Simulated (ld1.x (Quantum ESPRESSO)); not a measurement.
# Logarithmic derivatives: Lr, RRKJ

* Element: Lr (Z = 103)
* Generator: ld1.x (Quantum ESPRESSO) 7.5
* Type: norm-conserving RRKJ (Kleinman–Bylander form)
* Functional: PBE
* Relativity: scalar-relativistic
* Frozen core: [Xe] 4f14 5d10
* Valence charge: 25
* Reference configuration: 5f14 6s2 6p6 6d0 7s2 7p1
* Partial waves: 6p (bound): rc 2.30 bohr; 6d (bound, empty): rc 2.60 bohr; 5f (bound): rc 0.85 bohr; 6s (bound): rc 1.20 bohr
* Local potential: the s channel
* Core correction: none

Occupied shells without a wave of their own: 7p, 7s. They enter only through the test configuration that unscreens the potential.

The phase is arctan(r·u′/u) with u = r·R(r), unwrapped; energies in Ry, scanned from -7 to 5 Ry. A pole is an energy at which the radial function vanishes at the test radius. The pseudo phase is shifted by a multiple of π to meet the all-electron one at the reference energy, and phase errors are pseudo minus all-electron; the curves can meet again beyond the range given. Levels narrower than the energy grid can be missing from the lists of poles.

```csv
channel,radius (bohr),reference energy (Ry),"poles, all-electron","poles, pseudo",unbroken range about the reference energy with phases within 0.05 rad,phase error 1 Ry above the reference energy (rad)
s,2.85,-5.42,"-5.40, 1.78","-5.40, 1.71",below 4.3,-0.000
p,2.85,-2.38,"-2.24, 3.96","-2.24, 3.49",below 0.2,-0.002
d,2.85,-0.22,0.69,0.69,below 2.8,-0.001
f,2.85,-1.05,"-1.02, 3.92","-1.02, 3.99",the whole range,+0.001
```

Phases in the p channel:

```csv
E (Ry),all-electron,pseudo
-7.00,1.428,1.428
-6.74,1.425,1.425
-6.48,1.422,1.422
-6.22,1.418,1.418
-5.96,1.414,1.414
-5.70,1.409,1.409
-5.44,1.404,1.404
-5.18,1.399,1.399
-4.92,1.393,1.393
-4.66,1.385,1.385
-4.40,1.377,1.377
-4.14,1.368,1.367
-3.88,1.356,1.355
-3.62,1.340,1.340
-3.36,1.318,1.318
-3.10,1.283,1.282
-2.84,1.206,1.205
-2.58,0.796,0.794
-2.32,-1.463,-1.463
-2.06,-1.672,-1.673
-1.80,-1.737,-1.738
-1.54,-1.778,-1.779
-1.28,-1.812,-1.814
-1.02,-1.847,-1.851
-0.76,-1.887,-1.893
-0.50,-1.937,-1.946
-0.24,-2.004,-2.019
0.02,-2.101,-2.127
0.28,-2.253,-2.307
0.54,-2.518,-2.634
0.80,-2.982,-3.192
1.06,-3.571,-3.779
1.32,-4.000,-4.137
1.58,-4.242,-4.332
1.84,-4.383,-4.449
2.10,-4.473,-4.525
2.36,-4.535,-4.579
2.62,-4.581,-4.620
2.88,-4.617,-4.653
3.14,-4.645,-4.681
3.40,-4.670,-4.705
3.66,-4.691,-4.726
3.92,-4.709,-4.747
4.18,-4.727,-4.767
4.44,-4.743,-4.788
4.70,-4.759,-4.810
4.96,-4.775,-4.834
```

The calculation behind this took 2.6 s of wall time on one thread (processor not recorded).
